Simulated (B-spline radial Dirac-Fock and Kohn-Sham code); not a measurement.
# Auger decay of the N5 hole in Es⁴⁺

System: the Es⁴⁺ ion, [Rn] 5f9, inside a Watson sphere of charge -4 and radius 1.6 Å (a model of the Madelung potential; inside it an electron's potential energy is raised by 36.0 eV).

Input of the calculation (task.json; shells as n, l, electrons):

```json
{"items": [{
  "Z": 99,
  "q": 4,
  "cfg": [[1, 0, 2], [2, 0, 2], [2, 1, 6], [3, 0, 2], [3, 1, 6], [3, 2, 10], [4, 0, 2], [4, 1, 6], [4, 2, 10], [4, 3, 14], [5, 0, 2], [5, 1, 6], [5, 2, 10], [5, 3, 9], [6, 0, 2], [6, 1, 6]],
  "A": 252,
  "rrms": 5.8505,
  "watson": [-4, 1.6],
  "do": ["binding", "quiet", "decay"],
  "holes": ["K", "L1", "L2", "L3", "M1", "M2", "M3", "M4", "M5", "N1", "N2", "N3", "N4", "N5", "N6", "N7"]
}]}
```

Run with: `python xray_run.py task.json out`

Model: one-electron (LDA, Dirac) transition rates at Dirac-Fock energies. Program: an atomic code on a B-spline grid. Kinetic energies are configuration averages from the vacuum level; the two-hole energies are estimated from single-hole states.

| transition | kinetic energy (eV) | width (meV) | share (%) |
| --- | --- | --- | --- |
| N5-N7O2 | 16.38 | 878 | 13.2 |
| N5-N6O3 | 91.29 | 112 | 1.7 |
| N5-N7O3 | 108.3 | 847 | 12.7 |
| N5-N6O4 | 215.1 | 56.7 | 0.9 |
| N5-O1O3 | 222.1 | 22.7 | 0.3 |
| N5-N6O5 | 228.9 | 762 | 11.4 |
| N5-N7O4 | 231.7 | 853 | 12.8 |
| N5-N7O5 | 245.9 | 1490 | 22.3 |
| N5-O2O3 | 301.8 | 25.3 | 0.4 |
| N5-N7P1 | 328.2 | 184 | 2.8 |
| N5-O1O5 | 356.6 | 96.2 | 1.4 |
| N5-N7P2 | 356.9 | 166 | 2.5 |
| N5-N7P3 | 374.9 | 134 | 2.0 |
| N5-N7O6 | 381.1 | 55.3 | 0.8 |
| N5-N7O7 | 383.4 | 94.4 | 1.4 |
| N5-O2O5 | 437.9 | 90.7 | 1.4 |
| N5-O1O7 | 492.6 | 25.3 | 0.4 |
| N5-O3O5 | 529.6 | 118 | 1.8 |
| N5-O4O5 | 650.4 | 120 | 1.8 |
| N5-O5O5 | 664.4 | 134 | 2.0 |
| N5-O5O6 | 798.1 | 69.5 | 1.0 |
| N5-O5O7 | 800.7 | 83.8 | 1.3 |

Coster-Kronig rates are the weakest part of this model and often come out 1.5 to 2.5 times too large. The listed channels hold 96 % of the non-radiative rate. Summed by principal shells, of 6.67 eV in all: NNO 77.4 %, NOO 13.6 %, NNP 7.9 %, NOP 1.1 %.
